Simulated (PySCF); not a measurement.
Molecule: SMILES BCBB(C)C, C3H11B3.

Cartesian coordinates in Å; atom numbers follow the order of the lines, from 1:
```xyz
17

B     2.6232   -0.6822   -1.3124
C     1.3619    0.1905   -1.4905
B     0.8190    0.4662   -0.0341
B    -0.7826    0.2295    0.4015
C    -1.8456    1.3910    0.3337
C    -1.2519   -1.1961    0.8878
H     2.6117   -1.8662   -1.5685
H     3.6322   -0.1968   -0.8526
H     0.6027   -0.1538   -2.2042
H     1.6992    1.2255   -1.7197
H     1.6260    0.8682    0.7856
H    -2.8815    1.0357    0.2106
H    -1.8000    1.8663    1.3342
H    -1.6393    2.1889   -0.3951
H    -1.6330   -1.6880   -0.0300
H    -0.4705   -1.8559    1.2929
H    -2.1029   -1.1584    1.5873
```

Geometry PBE0-D3(BJ)/def2-SVP throughout; GIAO in PySCF, gas phase, one conformer, non-relativistic; equivalent atoms averaged; functional PBE0.

Task: How do the shifts δ (against BF3·OEt2, TMS at the same level) depend on the basis set? (ppm; last column core-seconds on shared hosts with different chips, so compare them loosely)

Result: 
```tsv
basis set	functions	B4	B3	B1	C2	C5/C6	H11	H7/H8	H9/H10	H12/H13/H14/H15/H16/H17	core-s
STO-3G	41	102.8	101.2	83.9	41.2	16.9	8.66	7.14	3.14	1.18	3.5
6-31G	76	91.0	88.8	71.7	58.4	16.1	10.16	8.46	3.92	1.27	6.4
6-31G*	106	91.8	88.9	72.1	55.1	14.3	9.51	7.76	3.55	1.01	9.2
def2-SVP	139	95.4	92.2	74.8	56.6	13.8	9.45	7.59	3.64	0.97	12
pcSseg-1	157	101.7	96.7	80.3	61.1	14.6	9.32	7.47	3.59	1.02	14
6-311+G(2d,p)	228	98.8	94.1	77.1	60.0	13.6	9.44	7.52	3.67	0.95	26
def2-TZVP	252	100.5	95.6	78.3	60.2	13.5	9.45	7.53	3.65	0.95	32
```

Task: Which nucleus moves most, in ppm?

Result: C2 (sp3 CH2 bonded to 2 B): from 41.2 ppm with STO-3G to 61.1 ppm with pcSseg-1. The smallest spread is 0.32 ppm, at H12/H13/H14/H15/H16/H17. Proton shifts span only some 12 ppm, so a few tenths of a ppm matter as much there as several ppm in carbon.

Task: Taking the largest basis, def2-TZVP (252 functions), as the yardstick, rank the others by their worst heavy-atom deviation.

Result: 6-311+G(2d,p) 1.7 ppm (228 functions), pcSseg-1 2.0 ppm (157 functions), def2-SVP 5.1 ppm (139 functions), 6-31G* 8.7 ppm (106 functions), 6-31G 9.5 ppm (76 functions), STO-3G 19.0 ppm (41 functions).

A small basis that lands close on one nucleus may do so by chance; judge by the trend and by all nuclei.
